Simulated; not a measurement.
Reactions of `BC[SiH2]Cl`.

Computed with an electronic-structure code on PBE0-D4/def2-TZVP structures; ΔE is electronic, products minus reactants. CCSD(T)/CBS is the MP2 limit (def2-TZVPP, def2-QZVPP) plus CCSD(T) − MP2 in def2-TZVPP, frozen cores. This one scheme is used for every species. Functionals use def2-TZVPP. For Ge outer-core shells are correlated without core-valence functions, which leaves a few kJ/mol of doubt a bond. Scalar relativity is left out up to krypton. Each species was taken in one conformer, which may not be the lowest.

```
                                                             reaction  CCSD(T)/CBS(def2) (eV)
`BC[SiH2]Cl` + `[SiH3]N[SiH2]Cl` → `[SiH3]N([SiH2]Cl)[SiH2]Cl` + `BC`                   -0.46
                          `BC[SiH2]Cl` + CH₃NH₂ → `CNC[SiH2]Cl` + BH₃                    1.12
                       `BC[SiH2]Cl` + `C=C=N` → `BC[SiH2]N=C=C` + HCl                    0.32
                                 `BC[SiH2]Cl` + H₂ → `BC[SiH3]` + HCl                    0.82
                  `BC[SiH2]Cl` + `O[SiH3]` → `BO[SiH3]` + `C[SiH2]Cl`                       ?
          `BC[SiH2]Cl` + `C=CN[SiH3]` → `C=CN([SiH3])[SiH2]Cl` + `BC`                   -0.40
                               `BC[SiH2]Cl` + H₂O → `BC[SiH2]O` + HCl                    0.11
              `BC[SiH2]Cl` + `[F][GeH3]` → `[F][GeH2][SiH2]Cl` + `BC`                    0.13
                               `BC[SiH2]Cl` + H₂S → `BC[SiH2]S` + HCl                       ?
                               `BC[SiH2]Cl` + H–F → `BC[SiH2]F` + HCl                       ?
```

(1) Fill in the missing values. (Best estimate.)

Largest T1 diagnostic: 0.015, for `C=C=N`.

## Answers

(1) The calculation gave: `BC[SiH2]Cl` + `O[SiH3]` → `BO[SiH3]` + `C[SiH2]Cl`: -1.28 eV; `BC[SiH2]Cl` + H₂S → `BC[SiH2]S` + HCl: +0.41 eV; `BC[SiH2]Cl` + H–F → `BC[SiH2]F` + HCl: -0.36 eV.

Wall times of runs on species here (2 to 14 atoms): PBE0-D4/def2-TZVPP single point (25 runs), 0.05 to 4.7 s each on 2 to 4 threads, plus one NVIDIA H100 GPU for 2 of the runs; PBE0-D4/def2-TZVP vibrational analysis (21 runs), 0.15 s to 3.4 min each on 2 to 4 threads, plus one NVIDIA H100 GPU for one of the runs. They ran on various AMD EPYC and Arm Neoverse processors (where recorded). Some hosts and some GPUs were shared with other jobs. The program was a development build.
